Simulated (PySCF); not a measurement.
C₄H₅ClGe.
SMILES with atom numbers: `[Cl:1][C:2]1=[CH:3][CH:4]=[CH:5][GeH2:6]1` (hydrogens: H7 on C3; H8 on C4; H9 on C5; H10, H11 on Ge6)

Structure used (PBE0-D3(BJ)/def2-SVP), in Å, numbered top down from 1:
```xyz
11
C4H5ClGe angstrom
Cl    -5.073   -3.768   -2.083
C     -3.566   -3.079   -1.632
C     -2.456   -3.792   -1.357
C     -1.255   -3.019   -0.989
C     -1.330   -1.672   -0.949
Ge    -3.143   -1.177   -1.429
H     -2.426   -4.885   -1.399
H     -0.333   -3.565   -0.756
H     -0.481   -1.040   -0.684
H     -3.957   -0.501   -0.316
H     -3.289   -0.392   -2.742
```

Method used: PySCF 2.14.0, PBE0-D3(BJ)/def2-SVP geometry optimisation, gas phase.

Masses are those of the commonest isotopes; rigid-rotor values at the optimised geometry. 

(1) What are A, B and C (MHz)?

(2) Classify the top.

(3) Is it planar, by Δ = Ic − Ia − Ib?

(4) Give the other two planar moments, Paa and Pbb, and the rms extents of the mass along the axes.

(5) Which lines would a microwave search look for?

(6) Estimate the classical rotational partition function at 25 K, 50 K and 200 K.

## Answers

(1) Ia = 154.72, Ib = 337.78, Ic = 486.10 u·Å²; 505379 MHz·u·Å²/I gives A = 3266, B = 1496, C = 1040 MHz.

(2) An asymmetric top. Ray's parameter κ = (2B − A − C)/(A − C) = -0.590; −1 is the prolate and +1 the oblate limit.

(3) Not planar: Δ = Ic − Ia − Ib = -6.40 u·Å². For a rigid frame Δ = −2 Σ m c², so Σ m c² = 3.20 u·Å² lies off the ab plane, practically all of it from hydrogen. The atom farthest from that plane is 1.26 Å away.

(4) Paa = Σ m a² = (Ib + Ic − Ia)/2 = 334.58 and Pbb = Σ m b² = (Ia + Ic − Ib)/2 = 151.52 u·Å². With the mass M = 161.93 u, the rms extents √(P/M) along a, b and c are 1.44, 0.97, 0.14 Å.

(5) The dipole components are |μa| = 1.31 D, |μb| = 0.51 D, |μc| = 0.00 D; the mirror of this Cs structure is the ab plane, so μc vanishes by symmetry and there are no c-type lines. The squared components, which scale the intensities, stand as 1.00 : 0.15 (a : b). Some of the stronger lines:

| type | branch | J(Ka,Kc) | MHz | lower level (cm⁻¹) |
| --- | --- | --- | --- | --- |
| a | Q | 1(1,0) ← 1(1,1) | 457 | 0.144 |
| a | Q | 2(1,1) ← 2(1,2) | 1370 | 0.298 |
| b | Q | 1(1,0) ← 1(0,1) | 2227 | 0.085 |
| a | R | 1(0,1) ← 0(0,0) | 2536 | 0.000 |
| b | Q | 2(1,1) ← 2(0,2) | 2761 | 0.251 |
| b | R | 2(0,2) ← 1(1,1) | 3224 | 0.144 |
| b | R | 1(1,1) ← 0(0,0) | 4306 | 0.000 |
| a | R | 2(1,2) ← 1(1,1) | 4615 | 0.144 |
| a | R | 2(0,2) ← 1(0,1) | 4994 | 0.085 |
| b | Q | 2(2,0) ← 2(1,1) | 5388 | 0.343 |
| a | R | 2(1,1) ← 1(1,0) | 5528 | 0.159 |
| b | R | 2(1,2) ← 1(0,1) | 6385 | 0.085 |
| b | Q | 2(2,1) ← 2(1,2) | 6681 | 0.298 |
| b | R | 2(2,1) ← 1(1,0) | 10839 | 0.159 |
| b | R | 2(2,0) ← 1(1,1) | 11373 | 0.144 |

(6) Point group Cs, symmetry number σ = 1; q = (√π/σ)·√((kT/h)³/(ABC)), k/h = 20836.6 MHz/K: 9350 at 25 K, 26400 at 50 K, 212000 at 200 K.

Stationary, but not proved a minimum. These are rigid-rotor constants of the computed structure; measured ground-state constants (B0) also hold zero-point vibration. Quadrupole hyperfine structure (35Cl) is left out.

Time and hardware: the PBE0-D3(BJ)/def2-SVP geometry optimisation behind this (11 atoms in its input) needed 63 s of wall time on one thread of Arm Neoverse V1, with a peak memory of 0.51 GiB. The host was shared with other jobs.
